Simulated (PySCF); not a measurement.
Several orderings of computed values.

Species are written as SMILES; each is one conformer at its optimised geometry, gas phase, non-relativistic unless stated; the electronic structure was computed with PySCF and density fitting.

Dipoles, sizes and rotational constants follow the conformer. The torsions of the flexible species, by atom-mapped SMILES:
- `[CH2:1]=[CH:2][C:3](=[O:4])[N:5]([CH3:6])[CH3:7]`: C1–C2–C3–O4 5°, C2–C3–N5–C6 3°
- `[CH3:1][N:2]([CH3:3])/[CH:4]=[CH:5]/[CH:6]=[O:7]`: C1–N2–C4–C5 -2°, C4–C5–C6–O7 0°
- `[CH2:1]=[C:2]([CH2:3][CH3:4])[C:5]([NH2:6])=[O:7]`: C1–C2–C3–C4 97°, C1–C2–C5–N6 26°, H–N6–C5–C2 16°, H–N6–C5–C2 177°
- `[CH3:1][S:2][c:3]1[n:4][n:5]([SiH3:6])[n:7][c:8]1[CH3:9]`: C1–S2–C3–N4 1°
- `[CH2:1]=[CH:2]/[C:3]([F:4])=[C:5](\[F:6])[CH:7]=[CH2:8]`: C1–C2–C3–F4 0°, C3–C5–C7–C8 180°
- `[OH:1][SiH2:2][SeH:3]`: H–O1–Si2–Se3 -50°, H–Se3–Si2–O1 -64°
- `[H]/[N:7]=[CH:6]/[O:5][CH2:4][C:2](=[CH2:1])[CH3:3]`: C1–C2–C4–O5 -126°, C2–C4–O5–C6 -179°, C4–O5–C6–N7 0°
- `[CH3:1][C:2](=[O:3])[N:4]=[C:5]([CH3:6])[CH3:7]`: C1–C2–N4–C5 117°
- `[CH3:1]/[N:2]=[CH:3]/[CH:4]1[CH2:5][O:6][CH2:7]1`: N2–C3–C4–C5 -131°

(1) Rank by static isotropic polarisability, lowest first (PBE0/def2-SVPD at PBE0-D3(BJ)/def2-SVP geometries).
A. `C=CC(=O)N(C)C`
B. `F[SiH]1CC1`
C. `CN(C)/C=C/C=O`
D. `CSC1=NN([SiH3])N=C1C`
E. `C=C(CC)C(N)=O`
F. `FC(F)=C(F)Cl`

(2) Rank by dipole moment, lowest first (PBE0/def2-SVPD at PBE0-D3(BJ)/def2-SVP geometries).
A. `C=C(CC)C(N)=O`
B. `FC(F)=C(F)Cl`
C. `CSc1nn([SiH3])nc1C`
D. `C=CC(=O)N(C)C`

(3) Give the two extremes of that set in atomic units.

(4) Rank by smallest rotational constant, highest first (PBE0-D3(BJ)/def2-SVP).
A. `C=C/C(F)=C(\F)C=C`
B. `C=CC(=O)N(C)C`
C. `CSc1nn([SiH3])nc1C`
D. `[SiH]1(CC1)F`
E. `O[SiH2][SeH]`
F. `CC(=O)N=C(C)C`
G. `[H]/N=C/OCC(=C)C`

(5) Rank by vertical ionisation energy, highest first (ΔSCF PBE0/def2-SVPD at PBE0-D3(BJ)/def2-SVP geometries).
A. `O=C(N(C)C)C=C`
B. `F[SiH]1CC1`
C. `C(/C=O)=C\N(C)C`
D. `FC(F)=C(F)Cl`

(6) By how much do the two ends of that ranking differ?

(7) Rank by HOMO–LUMO gap, highest first (PBE0/def2-SVPD at PBE0-D3(BJ)/def2-SVP geometries).
A. `CN(C)/C=C/C=O`
B. `FC(F)=C(F)Cl`
C. `C=CC(=O)N(C)C`
D. `C=C(CC)C(N)=O`
E. `C/N=C/C1COC1`

(8) Rank by lowest singlet excitation, highest first (TDDFT PBE0/def2-SVPD at PBE0-D3(BJ)/def2-SVP geometries).
A. `C/N=C/C1COC1`
B. `FC(F)=C(F)Cl`
C. `C=C(CC)C(N)=O`
D. `CN(C)/C=C/C=O`

(9) By how much do the two ends of that ranking differ?

## Answers

(1) F (41.6 au), B (48.9 au), E (73.6 au), A (76.1 au), C (82.5 au), D (118.3 au).

(2) B (0.38 D), C (0.93 D), A (3.44 D), D (3.63 D).

(3) `FC(F)=C(F)Cl`: 0.15 au; `C=CC(=O)N(C)C`: 1.43 au.

(4) D (4.156 GHz), E (2.166 GHz), F (1.516 GHz), B (1.438 GHz), G (1.250 GHz), A (0.991 GHz), C (0.566 GHz).

(5) D (9.98 eV), B (9.47 eV), A (8.87 eV), C (7.98 eV).

(6) By 2.00 eV, between `FC(F)=C(F)Cl` and `CN(C)/C=C/C=O`.

(7) B (7.62 eV), E (7.01 eV), D (6.34 eV), C (5.89 eV), A (5.26 eV).

(8) B (6.02 eV), A (5.06 eV), C (4.62 eV), D (3.91 eV).

(9) By 2.11 eV, between `FC(F)=C(F)Cl` and `CN(C)/C=C/C=O`.

Wall-clock times: PBE0-D3(BJ)/def2-SVP geometry optimisation (7 runs, 7 to 18 atoms), 20 s to 1.7 min each; TDDFT PBE0/def2-SVPD (7 runs, 6 to 18 atoms), 13 s to 3.9 min each. They ran on one thread of Arm Neoverse V1 or Intel Xeon 6975P-C (where recorded). This isn't a like-for-like benchmark. Some hosts were shared with other jobs, which can slow a run.
